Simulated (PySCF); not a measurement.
# Ionisation energy of Fm⁷⁸⁺ by level of theory

Fm⁷⁸⁺ [Ar] 3d4 [3d3/2^4, M_J = 0] → Fm⁷⁹⁺ [Ar] 3d3 [3d3/2^3, M_J = 3/2], as a difference of total energies. Calculation: PySCF 2.14, in an even-tempered Gaussian basis (15 s from 31 bohr⁻², ratio 2.8; 13 p from 41 bohr⁻², ratio 2.8; 8 d from 41 bohr⁻², ratio 2.8; 3 f from 130 bohr⁻², ratio 3); the two-component X2C-1e Hamiltonian. Correlated levels: [Ne] frozen; the 70 highest virtual spinors dropped. "Screened" scales the spin-orbit matrix elements by Boettger's factors to mimic the two-electron term; Breit and QED terms are absent.

| method | ionisation energy (eV) |
| --- | --- |
| GHF (spin-free) | 10507.6 |
| GMP2 (spin-free) | 10507.7 |
| GHF (screened spin-orbit) | 10672.0 |
| GMP2 (screened spin-orbit) | 10672.9 |

Breit and QED terms and the two-electron picture change are absent.

The spin-free rows relax to the high-spin LS determinant and lack the spin-orbit shift.

The labels give the starting determinants; with spin-orbit coupling the two ends relaxed to ⟨J²⟩ = 0.00, ⟨L²⟩ = 2.64, ⟨S²⟩ = 2.64 and ⟨J²⟩ = 3.75, ⟨L²⟩ = 7.56, ⟨S²⟩ = 2.21.

For comparison: 10660 ± 120 eV (theoretical estimate listed by NIST; NIST Atomic Spectra Database, ionization energies).
